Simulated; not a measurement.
Es III, 97 electrons, occupied as [Rn] 5f11. Calculated with a radial shooting solver on a logarithmic mesh with Libxc functionals: scalar-relativistic Kohn-Sham, LDA (Slater exchange, Perdew-Wang correlation), spin-polarised, spherical densities, point nucleus; open shells are filled with parallel spins first (spin-orbit coupling, left out, can overturn this in heavy ions).

Local quantities along the radius. ELF = 1/(1 + alpha^2) is the electron localisation function; alpha = (tau - tau_W)/tau_unif compares the Pauli kinetic energy density with that of the uniform gas (summed over spins). tau is taken from the large components.

r (bohr)	ELF	alpha
0.0008106	1.000	0.01734
0.0009512	1.000	0.01891
0.001107	1.000	0.02072
0.001299	0.999	0.02304
0.001525	0.999	0.02594
0.001775	0.999	0.02942
0.002083	0.999	0.03412
0.002445	0.998	0.04030
0.002846	0.998	0.04814
0.00334	0.996	0.05942
0.003888	0.994	0.07441
0.004563	0.991	0.09712
0.005355	0.983	0.1310
0.006234	0.969	0.1799
0.007315	0.937	0.2598
0.008585	0.870	0.3863
0.009994	0.755	0.5702
0.01173	0.584	0.8441
0.01376	0.425	1.162
0.01602	0.344	1.381
0.0188	0.348	1.369
0.02206	0.439	1.131
0.02569	0.573	0.8640
0.03014	0.693	0.6656
0.03537	0.746	0.5828
0.04118	0.725	0.6161
0.04833	0.613	0.7954
0.05671	0.442	1.123
0.06602	0.351	1.359
0.07748	0.408	1.206
0.09019	0.564	0.8798
0.1058	0.687	0.6757
0.1242	0.679	0.6875
0.1446	0.526	0.9488
0.1697	0.338	1.399
0.1991	0.367	1.312
0.2318	0.567	0.8732
0.272	0.704	0.6488
0.3192	0.680	0.6862
0.3717	0.503	0.9930
0.4361	0.308	1.500
0.5118	0.371	1.301
0.5958	0.575	0.8589
0.6992	0.636	0.7570
0.8206	0.555	0.8957
0.9553	0.461	1.081
1.121	0.441	1.125
1.315	0.493	1.014
1.531	0.533	0.9358
1.797	0.503	0.9931
2.092	0.391	1.248
2.455	0.215	1.910
2.881	0.074	3.534
3.354	0.017	7.579
3.936	0.002	20.19
4.619	0.000	62.24
5.377	0.000	199.3
6.311	0.000	742.9

On this mesh the ELF has minima near r = 0.016, 0.066, 0.17, 0.44, 1.1 bohr, which separate the shells, and maxima near 0.035 (0.75), 0.11 (0.69), 0.27 (0.70), 0.70 (0.64), 1.5 (0.53).

Run time: the calculation behind this took 0.46 s (wall time) on one thread (processor not recorded).
